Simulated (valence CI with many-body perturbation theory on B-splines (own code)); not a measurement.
# Sensitivity of CI+MBPT for Rf63+

Computed by configuration interaction combined with many-body perturbation theory (CI+MBPT): five valence electrons over a frozen Dirac-Fock core [Kr], radial functions for each j: 6 s, 6 p, 5 d, 5 f, 1 g, with the one-electron correlation potential Σ1, the two-electron term Σ2, the three-electron term Σ3, Breit, model QED; selected CI, second order for the rest, scaled by the run's own slope (own B-spline code, finite nucleus).

The last digits are not significant, and no measured levels were compared; by estimate large intervals hold to a few tenths of a per cent, small ones and those within an open d or f shell to about a per cent. The list stops below the first excitations out of the core. Only levels of the ground parity were solved; by the run's estimate the other parity begins above the list, which can be wrong where configurations are misplaced.

The reference run has the lowest level (4d3/2^4 4d5/2) J=5/2 and an ionisation energy of 4289.12 eV. Its largest variational space holds 9996 state functions.

Levels are named by their leading jj configuration (3d3/2^4 stands for four electrons in 3d with j = 3/2), which in mixed levels can hold well under half, so a name can repeat and another be missing. Letters in brackets count levels of one name in rising energy.

Changed runs:
A. natural orbitals for correlation on → off
B. averaging of valence orbitals over low configurations on → off
C. factor on the speed of light 1 → 100; QED terms on → off
D. start configuration 4d5 → 5d5 (bad on purpose)

Excitation energies of the reference run in cm⁻¹, and shifts in cm⁻¹:

| Level | Reference | A | B |
| --- | --- | --- | --- |
| (4d3/2^3 4d5/2^2) J=5/2 [a] | 800142 | -618 | +24 |
| (4d3/2^3 4d5/2^2) J=7/2 [a] | 856749 | -285 | +8.5 |
| (4d3/2^3 4d5/2^2) J=3/2 [a] | 866642 | -135 | +2.4 |
| (4d3/2^3 4d5/2^2) J=11/2 | 867937 | -449 | +15 |
| (4d3/2^3 4d5/2^2) J=9/2 | 894803 | -137 | -0.8 |
| (4d3/2^3 4d5/2^2) J=5/2 [b] | 915350 | +161 | -14 |
| (4d3/2^3 4d5/2^2) J=7/2 [b] | 934704 | +171 | -14 |
| (4d3/2^3 4d5/2^2) J=1/2 | 941047 | +352 | -24 |
| (4d3/2^3 4d5/2^2) J=3/2 [b] | 1033200 | +1057 | -53 |
| (4d3/2^2 4d5/2^3) J=5/2 [a] | 1649430 | -870 | +33 |
| (4d3/2^2 4d5/2^3) J=7/2 [a] | 1697330 | -638 | +21 |
| (4d3/2^2 4d5/2^3) J=11/2 | 1703210 | -826 | +29 |
| Ionisation energy (eV) | 4289.12 | -0.21 | +0.0085 |

Run C ends with another lowest level, (4d3/2^2 4d5/2^3) J=5/2, and an ionisation energy of 4310.66 eV.

Run D: It gave no result: the start configuration must fill the lowest shells above the core. The program said: "5d is not the lowest shell of its kind above the core".

Cost: 4 of the runs behind this needed 45 to 48 s of wall time each, on one thread of Arm Neoverse V2. The hosts were shared with other jobs, which can slow a run.
